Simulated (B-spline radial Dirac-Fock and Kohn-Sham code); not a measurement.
**Magnetic form factor of the 5f shell of Bk⁵⁺**

System: the Bk⁵⁺ ion, configuration [Rn] 5f6.

The computed values come from an atomic code on a B-spline grid: Dirac-Fock densities. ⟨j_K⟩ is the integral of the 5f radial density with the spherical Bessel function j_K(4πsr), s = sin θ/λ.

```csv
s (Å⁻¹),⟨j0⟩,⟨j2⟩,⟨j4⟩,⟨j6⟩
0,1.0000,0.0000,0.0000,0.0000
0.05,0.9757,0.0096,0.0000,0.0000
0.1,0.9066,0.0365,0.0006,0.0000
0.15,0.8025,0.0751,0.0028,0.0001
0.2,0.6769,0.1182,0.0077,0.0004
0.25,0.5439,0.1587,0.0161,0.0011
0.3,0.4155,0.1912,0.0279,0.0028
0.35,0.3003,0.2127,0.0421,0.0055
0.4,0.2031,0.2224,0.0576,0.0096
0.45,0.1256,0.2212,0.0729,0.0150
0.5,0.0672,0.2111,0.0867,0.0215
0.6,-0.0013,0.1734,0.1065,0.0362
0.7,-0.0243,0.1266,0.1141,0.0505
0.8,-0.0221,0.0826,0.1105,0.0618
0.9,-0.0095,0.0472,0.0990,0.0688
1,0.0049,0.0221,0.0831,0.0713
1.1,0.0168,0.0063,0.0659,0.0697
1.2,0.0246,-0.0020,0.0494,0.0651
1.4,0.0291,-0.0044,0.0230,0.0505
1.6,0.0241,0.0013,0.0071,0.0343
```

Radial moments of the shell: ⟨r²⟩ = 1.334, ⟨r⁴⟩ = 3.130, ⟨r⁶⟩ = 12.01 in powers of bohr.
